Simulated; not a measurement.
All-electron atom: Cf0.25- in [Rn] 5f8.75 6d1.5 7s2 (fractional occupations, a model configuration). Calculated with a radial shooting solver on a logarithmic mesh with Libxc functionals: Dirac Kohn-Sham, BLYP, spin-unpolarised, spherical densities, finite nucleus; open shells are shared between the two j in proportion to 2j + 1; Fermi nuclear charge, rms radius 5.84 fm (estimated from 0.836 A^(1/3) + 0.57 fm).

Normalised radial functions P(r) = r R(r) (large component), r in bohr:

r           7s1/2
0.00218    0.0371
0.003552   0.0428
0.00574    0.0418
0.009352   0.0264
0.01511   -0.0088
0.02462   -0.0531
0.03979   -0.0564
0.06481    0.0283
0.1047     0.0874
0.1706    -0.0599
0.2758    -0.0803
0.4492     0.1703
0.726     -0.0712
1.183     -0.2409
1.911      0.2631
3.114      0.5854
5.032      0.3749
8.197      0.0934
13.25      0.0075

7s1/2: eigenvalue -3.419 eV, 6 radial nodes at r = 0.0137, 0.0572, 0.147, 0.320, 0.671, 1.54 bohr, <r> = 3.78 bohr, 90 % of the charge inside 5.63 bohr.

Run time: the calculation behind this took 0.27 s (wall time) on one thread (processor not recorded).
